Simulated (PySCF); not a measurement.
This PySCF input asks for the NMR shieldings of `C1=C([C@@H](Cl)Br)[C@H](Br)C1`, C5H5Br2Cl; the geometry comes from GFN2-xTB.

```python
import basis_set_exchange as bse
import numpy as np
from pyscf import gto, dft
from pyscf.prop import nmr

atoms = """
Cl    1.889499   -1.881844    1.553778
C     1.701685   -0.498586    0.460018
Br    2.678245   -0.832077   -1.245594
C     0.288772   -0.230930    0.156717
C    -0.883455   -0.846665    0.338047
C    -1.689306    0.254302   -0.295839
C    -0.325939    0.939063   -0.559543
Br   -0.068705    2.670414    0.307526
H     2.207669    0.365691    0.897098
H    -1.172479   -1.784465    0.772005
H    -2.337645    0.797445    0.389380
H    -2.249681   -0.018710   -1.188462
H    -0.043049    1.066848   -1.602857
"""
names = dict.fromkeys(["Cl", "C", "Br", "H"], "pcSseg-1")
basis = {el: gto.basis.parse(bse.get_basis(n, elements=[el], fmt="nwchem")) for el, n in names.items()}
mol = gto.M(atom=atoms, basis=basis, charge=0, verbose=0)
mf = dft.RKS(mol, xc="PBE0")
mf.grids.level = 2
mf.grids.alignment = dft.numint.BLKSIZE   # the property module wants whole blocks of grid points
mf.conv_tol = 1e-9
mf.kernel()

calc = nmr.RKS(mf)   # GIAO
C = mf.mo_coeff
Co = C[:, mf.mo_occ > 0]
resp = mf.gen_response(singlet=True, hermi=2)
def vind(x):   # induced exchange potential for any number of trial vectors
    d = np.einsum("pi,xij,qj->xpq", C, 2 * x.reshape(-1, C.shape[1], Co.shape[1]), Co, optimize=True)
    return np.einsum("xpq,pi,qj->xij", resp(d - d.transpose(0, 2, 1)), C, Co, optimize=True).ravel()
mo1, _ = nmr.rhf.solve_mo1(calc, with_cphf=vind)
sigma = calc.kernel(mo1)
for i, s in enumerate(sigma):   # ppm
    print("%2d %-2s %9.2f" % (i, mol.atom_pure_symbol(i), np.trace(s) / 3))
```

Question: Give the expected output.

Answer: 
```
 0 Cl    707.20
 1 C     107.47
 2 Br   1733.04
 3 C      29.72
 4 C      42.62
 5 C     144.01
 6 C     130.61
 7 Br   2203.43
 8 H      25.16
 9 H      24.96
10 H      28.90
11 H      28.58
12 H      26.73
```

These numbers come from an equivalent density-fitted implementation of the same equations, which agrees with the script to about 0.01 ppm for H and up to a few tenths of a ppm for heavy atoms, so last digits may differ.

Relativistic effects, spin–orbit coupling among them, are left out; they matter for Br and for the light atoms bonded to it.

Size and cost of the density-fitted run: 216 basis functions, 37 s wall time on 1 thread of an Arm Neoverse V2, shared host; peak memory 1 GiB.
